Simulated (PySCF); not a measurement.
## A survey of 19F NMR shifts

Level of theory: NMR shieldings at PBE0/pcSseg-1/GIAO, GFN2-xTB geometry, in PySCF (no solvent, non-relativistic Hamiltonian, a single conformation, fast rotation and ring inversion assumed for equivalent nuclei).

Shieldings were converted by a linear fit to measured shifts: 19F (scatter 6.0 ppm rms, 7.0 ppm with the 5 outliers that the fit left out vs CFCl3, solution or neat liquid, with a term for F on sp3 carbon). Occasional misses reach two or three times the rms, and more in compound classes unlike the fitted ones.

Task: Give the 19F shifts of `O[SiH2]/C=C/CF`.

Result: 
| compound | environment | δ (ppm) |
| --- | --- | --- |
| O[SiH2]/C=C/CF | fluorine on an sp3 carbon | -228.4 |

Task: Match the shifts -132.8, -204.2, -215.5, -228.9 ppm to `CN(C)[Si@H]([SiH3])CCF`, `O[SiH2]/C=C\CF`, `Fc1cocc(Cl)c1=S`, `C[C@@H](F)[SiH2]C=O`.

Result: -132.8: Fc1cocc(Cl)c1=S (fluorine on an unsaturated ring); -204.2: CN(C)[Si@H]([SiH3])CCF (fluorine on an sp3 carbon); -215.5: C[C@@H](F)[SiH2]C=O (fluorine on an sp3 carbon); -228.9: O[SiH2]/C=C\CF (fluorine on an sp3 carbon).

Time and hardware: 5 timed runs behind this (PBE0/pcSseg-1 NMR shielding; inputs of 11 to 22 atoms) needed 22 to 44 s of wall time each (median 36 s), on one thread of various Arm Neoverse and Intel Xeon processors. The hosts were shared with other jobs.
